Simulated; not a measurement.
A nudged elastic band was laid between two geometries of BCl2HO + H2S (8 atoms, charge 0, multiplicity 1).

The calculation used an electronic-structure code, RKS B3LYP-D4/cc-pVDZ.

```
movable images  : 5
climbing image  : yes
spring          : 5.0 eV/Å²
optimiser       : quadratic models (default)
start path      : through a guess of the saddle point
force threshold : 0.05 eV/Å
iteration limit : 60
end points      : relaxed
```

First end point:

```xyz
8
Properties=species:S:1:pos:R:3
B -0.067 -0.441 0.199
O -0.545 -0.933 1.352
H -1.499 -0.796 1.450
Cl 1.670 -0.576 -0.118
Cl -1.132 0.261 -1.045
S 0.438 2.623 1.663
H 0.951 2.770 0.415
H 1.510 1.899 2.076
```

Last end point:

```xyz
8
Properties=species:S:1:pos:R:3
B 0.191 0.545 0.153
O -0.041 -0.133 1.729
H -0.799 -0.747 1.685
Cl 1.604 -0.387 -0.494
Cl -1.428 0.192 -0.649
S 0.403 2.381 0.502
H 1.726 2.322 0.804
H -0.330 0.635 2.262
```

Q: What changes between the two ends?

A: Bonds broken: S6–H8. Bonds formed: B1–S6, O2–H8. BCl2HO + H2S becomes BCl2H3OS.

Q: What energy profile does the band end with?

A: It converged. The highest image is number 5 of 0 to 6, 1.18 eV above the first end and 0.55 eV above the last; the last end lies 0.63 eV above the first. A vibrational analysis at the climbing image gives one clearly imaginary mode, 1199i cm⁻¹: a first-order saddle point. The orbitals stay closed-shell, which can raise the energy where a bond breaks towards radicals; this wasn't checked here.

```tsv
image	path coordinate (Å)	energy (eV)	S6–H8 (Å)	B1–S6 (Å)	O2–H8 (Å)
0	0.00	0.00	1.36	3.43	3.57
1	0.72	0.00	1.36	3.46	3.29
2	1.44	0.01	1.36	3.53	2.86
3	2.15	0.03	1.36	3.39	2.52
4	2.87	0.34	1.36	2.74	1.99
5	3.59	1.18	1.60	2.08	1.30
6	4.49	0.63	2.58	1.88	0.98
```

Q: What is the geometry of the highest image?

A: 
```xyz
8
Properties=species:S:1:pos:R:3
B 0.154 0.273 0.201
O -0.078 -0.164 1.640
H -0.945 -0.597 1.731
Cl 1.686 -0.386 -0.496
Cl -1.361 0.079 -0.799
S 0.310 2.265 0.779
H 1.630 2.215 1.100
H -0.071 1.123 1.834
```

Q: What are the harmonic wavenumbers there?

A: 1199i, 159, 201, 258, 285, 335, 422, 465, 563, 646, 659, 834, 947, 1071, 1248, 1563, 2656, 3727 cm⁻¹.

The band took 23 iterations and of the order of 9 core-minutes.

Run time: 4.7 min on 2 threads of Arm Neoverse V2, with other jobs on the host, peak memory 0.23 GiB.
